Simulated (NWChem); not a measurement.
# BH5S; SMILES of its parts B.S

```xyz
7

B      0.0095    -1.4340     0.0000
H      0.6165    -1.6560     1.0165
H      0.6165    -1.6560    -1.0165
H     -1.1625    -1.6971     0.0000
S      0.0887     0.6370     0.0000
H     -0.7689     0.9938     0.9811
H     -0.7689     0.9938    -0.9811
```
Atoms are numbered in this order, from 1.

Computed with NWChem. Structure relaxed at the B3LYP/6-31G* (spherical d) level. Vertical excitations in the gas phase; the lowest state need not have the same character in each row.

| level | lowest excitation, singlet (eV) | oscillator strength of that lowest state | orbital gap (eV) |
|---|---|---|---|
| PBE/def2-SVP, full TDDFT | 6.00 | 0.005 | 5.91 |
| B3LYP/def2-SVP, full TDDFT | 6.79 | 0.006 | 7.88 |
| Hartree-Fock/def2-SVP, TDHF | 7.80 | 0.003 | 15.24 |
| CAM-B3LYP/def2-SVP, full TDDFT | 7.19 | 0.003 | 10.97 |
